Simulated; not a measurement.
NO, charge +1, singlet, at a GFN2-xTB geometry (a state made from the parent by changing its charge), with bond 1-2 at 3.0 times its length; HF/def2-SVP.

Here is a job for the program.
Input:
```yaml
crystal:
  periodic: [false, false, false]
  atoms:
    - {symbol: N, position_ang: [0.00000000, 0.00000000, -2.66504483]}
    - {symbol: O, position_ang: [0.00000000, 0.00000000, 0.49092931]}
basis:
  gaussian:
    orbitals: def2-SVP
hamiltonian:
  xc: hf
total_charge: 1
scf: {lower_state_search: off}
magnetization: {spin_polarized: true}
```

Predict the main parts of the log of this run.


```
Functional definition: HF
these checks for a lower state are left out or cut short: stability, starts, cluster_reference, orbital_swaps, neighbouring_geometries, increment
269 factors; integrals over basis functions are off by at most 9.1e-5 eV
mean field evaluation 1: about -3413.4436 eV, gradient 7.2e1 eV
mean field evaluation 2: about -3413.4433 eV, gradient 7.2e1 eV
mean field evaluation 4: about -3276.0357 eV, gradient 1.2e2 eV
mean field evaluation 8: about -3490.1651 eV, gradient 5.6e0 eV
mean field evaluation 16: about -3490.7735 eV, gradient 1.1e-6 eV
mean field -3490.77350576 eV, -128.2835602053 hartree, gradient 1.1e-6 eV, S^2 0.000000; 0 other end points of the search recorded, 0 dependent functions left out
reference -3490.77350576 eV, -128.2835602053 hartree; 7, 7 occupied and 21, 21 virtual orbitals, 269 factors
Total energy: -3490.77350576 eV, -128.2835602053 hartree
Checks for a lower state left out: stability, starts, cluster_reference, orbital_swaps, neighbouring_geometries, increment
```
